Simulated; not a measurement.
Reactions of CH8AlBSn, SMILES `[BH2][SnH2][AlH][CH3]`.

Computed with an electronic-structure code on PBE0-D4/def2-TZVP structures; ΔE is electronic, products minus reactants. CBS: MP2 limit from def2 TZ/QZ plus the TZ coupled-cluster correction, frozen cores. This one scheme is used for every species, atoms too. For atomizations the MP2-based limit and the directly extrapolated one differ by several kJ/mol either way, and by 10 to 25 for some Ge, Se and Sn compounds, so smaller differences from it don't rank the levels. Open shells (•) are unrestricted, without spin–orbit coupling. Spin–orbit coupling would lower the free atoms: a little for Al, B, C; strongly for Sn. def2 core potentials past Kr. For Sn, Te outer-core shells are correlated without core-valence functions, so the limit isn't a true one: a few kJ/mol of doubt a bond, and 10 to 20 or more in all where bonds break to atoms. Each species was taken in one conformer, which may not be the lowest.

Q: Order these by ΔE at CCSD(T)/CBS, lowest first. (An estimate is asked.)
A. `[BH2][SnH2][AlH][CH3]` + `N[SiH2][TeH]` → `B[Te][SiH2]N` + `[CH3][AlH][SnH3]`
B. `[BH2][SnH2][AlH][CH3]` → Al• + B• + C• + 8 H• + Sn•
C. `[BH2][SnH2][AlH][CH3]` + `CCCCF` → `[BH2][SnH2][CH2]F` + `CC[CH2][AlH][CH3]`
D. `[BH2][SnH2][AlH][CH3]` + `CC1C=N1` → `[CH3][AlH][SnH3]` + `BC1(C)C=N1`
E. `[BH2][SnH2][AlH][CH3]` + `FCS[SiH3]` → `[CH3][AlH][S][SiH3]` + `[BH2][SnH2][CH2]F`
F. `[BH2][SnH2][AlH][CH3]` + SiH₄ → `[BH2][SnH2][SiH3]` + `[CH3][AlH2]`

A: E (-87.4 kJ/mol), A (-76.7 kJ/mol), D (-19.6 kJ/mol), F (+25.2 kJ/mol), C (+79.9 kJ/mol), B (+3550.9 kJ/mol).

Largest T1 diagnostic: 0.018, for Al•.

Wall times of runs on species here (5 to 16 atoms): PBE0-D4/def2-TZVP relaxation (14 runs), 2 to 81 s each; PBE0-D4/def2-TZVP vibrational analysis (12 runs), 9 s to 3.5 min each. They ran on 2 to 4 threads of various AMD EPYC, Arm Neoverse and Intel Xeon processors (where recorded). Some hosts were shared, and the program was a development build.
